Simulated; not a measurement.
Question: Charge is removed step by step from the 2p down level of the mercury ion Hg64+, starting from [He] 2s2 2p(up 3, down 3) 3s2 3p4. Calculated with a radial shooting solver on a logarithmic mesh with Libxc functionals: scalar-relativistic Kohn-Sham, PBE, spin-polarised, spherical densities, finite nucleus; open shells are filled with parallel spins first (spin-orbit coupling, left out, can overturn this in heavy ions); Fermi nuclear charge, rms radius 5.4648 fm. At the starting occupation the eigenvalue is -17820.6 eV. Estimate the energy to remove one whole electron from this level, the eigenvalue at the end, and how far E(n) bends from a straight line.

Answer: Delta-SCF 17979.5 eV; final eigenvalue -18173.3 eV; the deviation from the straight line is -44.139 eV at 0.5 electron removed, the largest on the grid computed. Slater's transition state (half an electron removed) gives 17997.2 eV. Integrating minus the eigenvalue over the occupation (Janak's theorem) gives 17997.1 eV. In this scalar-relativistic scheme the density is built from large components alone, so the theorem holds only approximately. The mean slope of the eigenvalue, de/dn, is 353 eV per electron.

Run times: 9 timed runs behind this took 0.13 to 0.14 s of wall time each (median 0.13 s), on one thread (processor not recorded).
